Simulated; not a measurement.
The same group exchange along the group O, S, Se, Te.

Isolated molecules relaxed with PBE0-D4/def2-TZVP; ΔE leaves out vibrations. CBS: MP2 limit from def2 TZ/QZ plus the TZ coupled-cluster correction, frozen cores. Functionals use def2-TZVPP. Elements past krypton have def2 core potentials. For Sb, Se, Te outer-core shells are correlated without core-valence functions, which leaves a few kJ/mol of doubt a bond. Scalar relativity is left out up to krypton. Each species was taken in one conformer, which may not be the lowest.

| reaction | ωB97X-V (kcal/mol) | revPBE-D4 (kcal/mol) | MP2/CBS(def2) (kcal/mol) | LDA (SPW92) (kcal/mol) |
| --- | --- | --- | --- | --- |
| `CCOC` + `[CH3][SbH2]` → `C[CH2][SbH2]` + ethanol | -6.3 | -7.3 | -9.3 | -7.0 |
| `CCSC` + `[CH3][SbH2]` → `C[CH2][SbH2]` + `CCS` | 0.6 | 1.1 | 0.4 | 0.0 |
| `CC[Se]C` + `[CH3][SbH2]` → `C[CH2][SbH2]` + `CC[SeH]` | 1.1 | 1.3 | 1.5 | -0.6 |
| `CC[Te]C` + `[CH3][SbH2]` → `C[CH2][SbH2]` + `CC[TeH]` | 2.9 | 3.3 | 4.8 | 1.0 |

**Question.** Give the CCSD(T)/CBS values in the same order. (An estimate is asked.)

**Answer.** The calculation gave: -8.1, 0.1, 1.0, 4.0 kcal/mol.

Largest T1 diagnostic: 0.013, for `[CH3][SbH2]`.

Wall-clock times of runs on species here (7 to 12 atoms): revPBE-D4/def2-TZVPP single point (10 runs), 1 to 3.7 s each; PBE0-D4/def2-TZVP vibrational analysis (10 runs), 37 s to 5.2 min each. They ran on 2 to 4 threads of various Arm Neoverse and Intel Xeon processors (where recorded). Some hosts were shared with other jobs. The program was a development build.
